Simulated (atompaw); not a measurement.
What one change does to a pseudopotential (Am, PAW (atompaw))

Am (Z = 95), PAW, made with atompaw 4.2.0.5 (PBE, scalar-relativistic). Core [Xe] 4f14, reference 5d10 5f7 6s2 6p6 6d0 7s2 7p0. Waves: 6s (bound): rc 2.25 bohr; 7s (bound): rc 3.00 bohr; 6p (bound): rc 2.15 bohr; 7p (bound, empty): rc 3.00 bohr; 5d (bound): rc 1.40 bohr; 6d (bound, empty): rc 3.00 bohr; 5f (bound): rc 1.75 bohr; 5f channel at 3.15 Ry: rc 3.00 bohr. Local part: vpsmatchnc scheme with l = 4 at 0 Ry, radius 2.25 bohr. Core correction: smooth core density matched at 2.65 bohr. Augmentation charge: sinc compensation charge, radius 2.90 bohr; PAW radius 3.00 bohr; waves and projectors: custom polynom vanderbiltortho.

Change: local potential vpsmatchnc scheme with l = 4 at 0 Ry, radius 1.82 bohr.

Cutoffs: the cutoffs (Ry, on a coarse ladder) from which the occupation-weighted sum of valence levels, in a spherical-Bessel basis at the reference potential, stays within 10 and 1 mRy of its value at 400 Ry; they do not see the model core or the augmentation charge, which bear on the density cutoff.

Question: What does the change do?

Answer: The potential gets neither clearly harder nor softer (90 Ry and 160 Ry → 90 Ry and 160 Ry); the bound ghosts move from s to p, s; the range in which the s phases agree narrows (upper end 3.5 → 1.7); the range in which the p phases agree widens (upper end 0.1 → 3.3). A state that the projectors do not describe sees the local part alone, so a deeper or shallower local part can create or remove a ghost.

```csv
quantity,base,changed
"cutoff, loose",90 Ry,90 Ry
"cutoff, tight",160 Ry,160 Ry
loose cutoff by channel (10 mRy a level),"s 8 Ry, p 12 Ry, d 50 Ry, f 35 Ry","s 8 Ry, p 12 Ry, d 55 Ry, f 35 Ry"
bound ghosts,s,"s, p"
s: phases at 3.01 bohr within 0.05 rad from the reference energy up to (Ry; the scan ends near 5),3.5,1.7
p: phases at 3.01 bohr within 0.05 rad from the reference energy up to (Ry; the scan ends near 5),0.1,3.3
d: phases at 3.01 bohr within 0.05 rad from the reference energy up to (Ry; the scan ends near 5),1.7,1.5
f: phases at 3.01 bohr within 0.05 rad from the reference energy up to (Ry; the scan ends near 5),to the end of the scan,1.4
lowest overlap eigenvalue by channel,"s 0.49, p 0.58, d 0.90, f 0.61","s 0.50, p 0.52, d 0.89, f 0.59"
```

 A true bound ghost makes a file unfit for plane-wave use even where its test errors are small: the radial tests pick states by their node count and pass the ghost by. The cutoffs see the waves, projectors and local potential, not the compensation charge or the core.

Cost: of two timed runs behind this, the shorter took 25 s of wall time and the longer 29 s, on one thread (processor not recorded).
